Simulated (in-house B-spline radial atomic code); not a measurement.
Ionisation energies along the 45-electron series, configuration [Kr] 4d9, as differences of self-consistent energies. Dirac energy differences include first-order Breit, QED and recoil terms. NIST's values go from ground level to ground level; the uncertainty of those that are theory runs from under 0.1 % in few-electron ions to several per cent in heavy many-electron ones. Computed with a radial B-spline atomic code at the basis-set limit: Dirac-Hartree-Fock, average of the configuration, finite nuclei.

| ion | configuration after | ionisation energy (eV) | IE/(q+1)² (eV) | Breit and QED recoil part (eV) | tabulated value (eV) | computed minus tabulated (eV) |
| --- | --- | --- | --- | --- | --- | --- |
| Bi38+ | [Kr] 4d8 | 1856.4 | 1.2205 | -1.126 | 1840 | 16 |
| Po39+ | [Kr] 4d8 | 1939.9 | 1.2124 | -1.2041 | 1923 | 17 |
| At40+ | [Kr] 4d8 | ? | ? | ? | ? | ? |
| Rn41+ | [Kr] 4d8 | ? | ? | ? | ? | ? |
| Fr42+ | [Kr] 4d8 | 2200.9 | 1.1903 | -1.4586 | 2182 | 19 |
| Ra43+ | [Kr] 4d8 | ? | ? | ? | ? | ? |
| Ac44+ | [Kr] 4d8 | 2383.9 | 1.1772 | -1.6459 | 2362 | 22 |
| Th45+ | [Kr] 4d8 | 2478.0 | 1.1711 | -1.7452 | 2455 | 23 |
| Pa46+ | [Kr] 4d8 | 2573.9 | 1.1652 | -1.8481 | 2550 | 24 |
| U47+ | [Kr] 4d8 | 2671.6 | 1.1596 | -1.955 | 2646 | 26 |
| Np48+ | [Kr] 4d8 | 2771.1 | 1.1541 | -2.0657 | 2745 | 26 |
| Pu49+ | [Kr] 4d8 | 2872.4 | 1.149 | -2.1804 | 2844 | 28 |
| Am50+ | [Kr] 4d8 | 2975.5 | 1.144 | -2.2992 | 2946 | 29 |
| Cm51+ | [Kr] 4d8 | 3080.4 | 1.1392 | -2.4221 | 3050 | 30 |

Task: Fill in the row of At40+.

Result: ionisation energy (eV): 2025.1; IE/(q+1)² (eV): 1.2047; Breit and QED recoil part (eV): -1.2855; tabulated value (eV): 2007; computed minus tabulated (eV): 18.

Task: Fill in the row of Rn41+.

Result: ionisation energy (eV): 2112.1; IE/(q+1)² (eV): 1.1974; Breit and QED recoil part (eV): -1.3703; tabulated value (eV): 2094; computed minus tabulated (eV): 18.

Task: Fill in the row of Ra43+.

Result: ionisation energy (eV): 2291.5; IE/(q+1)² (eV): 1.1836; Breit and QED recoil part (eV): -1.5504; tabulated value (eV): 2271; computed minus tabulated (eV): 21.

Where a p, d or f electron is removed, the computed value is a mean over both j, so part of the spin-orbit splitting enters the gap to the tabulated one, beside averaging over terms, missing correlation and the tabulated value's own uncertainty.

Run times: 28 timed runs behind this took 0.41 to 1.3 s of wall time each (median 0.71 s), on one thread (processor not recorded).
